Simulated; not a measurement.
Results at the PBE0-D4/def2-TZVP geometry: LUMO energy (ωB97M-V/def2-TZVPP) 0.12 eV; HOMO energy (ωB97M-V/def2-TZVPP) -11.33 eV; size of the dipole moment (B3LYP/def2-TZVPP) 1.30 D.

Each molecule was computed in one conformer, which needn't be the lowest.

(1) Which molecule gave them?
A. `FB[CH2][GeH3]`
B. `B[CH2][GeH2][F]`
C. `FB(CCl)[SiH2]S`
D. `CC1([SiH3])C[SiH2]1`

Answers

(1) B. The others give `CC1([SiH3])C[SiH2]1`: 1.68, -8.90, 0.93; `FB[CH2][GeH3]`: 1.20, -10.98, 1.46; `FB(CCl)[SiH2]S`: 0.32, -9.52, 1.51.

B3LYP here is the variant with VWN-RPA as its local correlation; programs differ in this.

Wall-clock time of a run on species here: PBE0-D4/def2-TZVP vibrational analysis, 2.4 min. It ran on 4 threads of virtual AMD Turin. Shared host; development build.
